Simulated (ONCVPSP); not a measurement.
PBE ONCV dataset for phosphorus, scalar-relativistic all-electron reference.

- Element: P
- Generator: ONCVPSP 4.0.1
- Type: optimised norm-conserving Vanderbilt (ONCV)
- Functional: PBE
- Relativity: scalar-relativistic
- Frozen core: [Ne]
- Valence charge: 5
- Reference configuration: 3s2 3p2 (charge +1)
- Partial waves: 3s: rc 1.15 bohr, ncon 5, nbas 10, qcut 7 1/bohr, local; 3p: rc 1.90 bohr, ncon 4, nbas 7, qcut 4.4 1/bohr, 2 projectors, debl 2.4 Ha
- Local potential: the s channel
- Core correction: Teter function, fcfact 2, rcfact 1.65

All-electron outer shells of the reference configuration (PBE, scalar-relativistic, ld1.x):

```
shell  level (eV)  outermost node (bohr)  outermost maximum (bohr)
   2s     -184.63                   0.14                      0.42
   2p     -135.15                      –                      0.36
   3s      -23.29                   0.65                      1.56
   3p      -14.22                   0.64                      1.76
```

(1) Does the generator finish with these settings?

Results:

(1) No. ONCVPSP 4.0.1 stopped with "optimize: ERROR ps0norm > uunorm, code will stop": the continuity conditions at rc already need more norm inside rc than the all-electron wave has, so norm conservation cannot be met. It happened in the s channel.

Cost: the ONCVPSP run behind this lasted 0.34 s of wall time on one thread (processor not recorded).
